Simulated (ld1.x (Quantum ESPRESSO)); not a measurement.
How hard is this Yb (Z = 70) PAW potential?

ld1.x (Quantum ESPRESSO) 7.5 input, shortened:

```
&input
   title='Yb', zed=70., rel=1, dft='PBESOL', iswitch=3,
   config='[Xe] 4f13 5d0 6s0 6p0'
 /
 &inputp
   pseudotype=3, lpaw=.true., tm=.true., lloc=-1, rcloc=1.70,
   nlcc=.true., new_core_ps=.true., rcore=1.30,
   which_augfun='PSQ', rmatch_augfun_nc=.true.
 /
6
5S  1  0   2.00   0.00  1.80  2.20  0.0
6S  2  0   0.00   0.00  1.80  2.20  0.0
5P  2  1   6.00   0.00  2.05  2.70  0.0
6P  3  1   0.00   0.00  2.05  2.70  0.0
5D  3  2   0.00   0.00  2.15  2.60  0.0
5D  3  2   0.00   2.20  2.15  2.60  0.0
 &test
   configts(1)='5s2 5p6 5d0 6s0 6p0'
 /
```

The pseudo-atom Hamiltonian at the reference potential is diagonalised in spherical Bessel functions j_l(qr) that vanish at 20 bohr, with q² up to the cutoff. All-electron valence levels (Ry): 5s -6.3088, 6s -1.7667, 5p -4.2007, 6p -1.3107, 5d -1.8383.

How do the lowest levels (Ry) of each channel move with the cutoff, and are there ghosts?

```
cutoff (Ry)     s #1     s #2     p #1     p #2     d #1     d #2     f #1  Σ f·Δε (mRy)
          8  -6.2873  -1.6796  -4.1740  -1.3102  -1.6717  -0.7476  -0.6599         203.0
         10  -6.3033  -1.7082  -4.1980  -1.3105  -1.7918  -0.7687  -0.6648          27.1
         12  -6.3077  -1.7311  -4.2002  -1.3106  -1.8299  -0.7732  -0.6684           4.8
         15  -6.3084  -1.7487  -4.2004  -1.3107  -1.8373  -0.7736  -0.6720           2.8
         18  -6.3084  -1.7629  -4.2006  -1.3107  -1.8380  -0.7738  -0.6734           1.3
         21  -6.3086  -1.7658  -4.2007  -1.3107  -1.8381  -0.7740  -0.6743           0.5
         25  -6.3087  -1.7664  -4.2007  -1.3108  -1.8382  -0.7741  -0.6750           0.3
         30  -6.3087  -1.7665  -4.2007  -1.3108  -1.8383  -0.7742  -0.6753           0.1
        400  -6.3088  -1.7667  -4.2007  -1.3108  -1.8383  -0.7742  -0.6755           0.0
```

Result: no extra level below or beside the all-electron valence levels (s, p, d, f tested); 10 mRy is reached at 12 Ry and 1 mRy at 21 Ry.

The cutoffs count occupied waves only; the empty 6s level needs 18 Ry at the loose tolerance. Test run stopped at test 4 of 7 (negative rho).

Cost: the calculation behind this took 2 s of wall time on one thread (processor not recorded).
